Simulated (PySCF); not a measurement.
C₈H₁₁ (doublet state).
Z-matrix (Å and degrees, GFN2-xTB geometry), rows numbered from 1:
```
C 
C   1  1.5327
C   2  1.4977  1  112.25
C   3  1.3609  2  121.99  1   106.57
C   4  1.4015  3  122.31  2  -179.99
C   5  1.4038  4  119.69  3    -0.38
C   6  1.3544  5  121.19  4     0.54
C   7  1.4902  6  122.27  5     0.41
H   1  1.0872  2  110.89  3    64.63
H   1  1.0876  2  110.20  3  -175.52
H   1  1.0876  2  110.24  3   -55.57
H   2  1.0945  1  108.63  3  -121.56
H   2  1.0920  1  108.72  3   121.07
H   4  1.0822  3  119.16  2     0.48
H   5  1.0781  4  120.11  3  -179.78
H   6  1.0811  5  118.93  4  -179.37
H   7  1.0804  6  121.06  5  -179.80
H   8  1.1024  3  109.62  2    58.34
H   8  1.1025  3  109.60  2   -55.93
```

The hyperfine couplings belong to this conformer and change with its torsions.

As a line formula: `CCC1=C[CH]C=CC1` [radical].

The calculation used PySCF 2.14.0, UKS B3LYP, pcH-1 on C H, non-relativistic, mean-field spin-orbit, GIAO. Geometry: GFN2-xTB, one conformer, isolated molecule. A GFN2-xTB geometry isn't a minimum of the functional, and hyperfine couplings can be far from their values at a DFT geometry. No stability test was run, so a lower SCF solution isn't excluded. ⟨S²⟩ is 0.784 where a pure state has 0.75.

Principal values of hyperfine tensors in MHz (contact and dipolar terms together), for some of the nuclei:

```csv
atom,isotope,A1,A2,A3
H18,1H,148.85,152.26,156.62
H19,1H,136.25,139.82,143.87
C5,13C,4.38,6.80,132.96
C3,13C,4.68,6.47,105.55
C7,13C,3.34,5.43,103.26
C6,13C,-60.04,-26.64,-23.31
H15,1H,-57.25,-35.81,-14.61
C8,13C,-34.32,-33.12,-32.05
```

**Question.** Give the isotropic coupling of each nucleus in MHz and in mT (g = 2.0026), and the anisotropic part.

**Answer.** a_iso = (A1 + A2 + A3)/3, Ti = Ai − a_iso; 1 mT corresponds to 28.030 MHz.

```
atom  a_iso (MHz)  a_iso (mT)      T1      T2     T3
 H18       152.57       5.443   -3.73   -0.31   4.04
 H19       139.98       4.994   -3.73   -0.16   3.89
  C5        48.04       1.714  -43.67  -41.25  84.91
  C3        38.90       1.388  -34.22  -32.43  66.65
  C7        37.34       1.332  -34.00  -31.91  65.91
  C6       -36.66      -1.308  -23.38   10.02  13.36
 H15       -35.89      -1.281  -21.36    0.08  21.28
  C8       -33.16      -1.183   -1.15    0.04   1.11
```

**Question.** What spin density at the nucleus of C7 lies behind its contact coupling (g_N = 1.40482)?

**Answer.** a_FC = 800.24 MHz bohr³ × g_N × ρ(0)/(2S). With a_FC = 37.34 MHz and 2S = 1, ρ(0) = 0.03322 bohr⁻³.

**Question.** C4 (13C, g_N = 1.40482) isn't in the table. Its spin density at the nucleus is -0.03258 bohr⁻³. What is its contact coupling?

**Answer.** By the same relation, a_FC = -36.6 MHz. Its full tensor has the principal values -59.49, -26.89, -23.51 MHz.

**Question.** Which nucleus of the table has the largest anisotropic coupling, and what is its form?

**Answer.** C5: -43.7, -41.2, 84.9 MHz, nearly axial, close to the ratio −1:−1:+2, the form that spin in one p orbital centred on that nucleus gives.

**Question.** In a single crystal, with the field along each principal axis of the tensor of C5 in turn, what first-order splitting does this nucleus give (isotropic g, quadrupole terms neglected)?

**Answer.** 2 lines (I = 1/2), spaced by |A_i|/(g × 13.996): 0.16, 0.24, 4.74 mT along the axes of A1, A2 and A3.

Cost: the PySCF run behind this (19 atoms in its input) needed 61 s on one thread (processor not recorded).
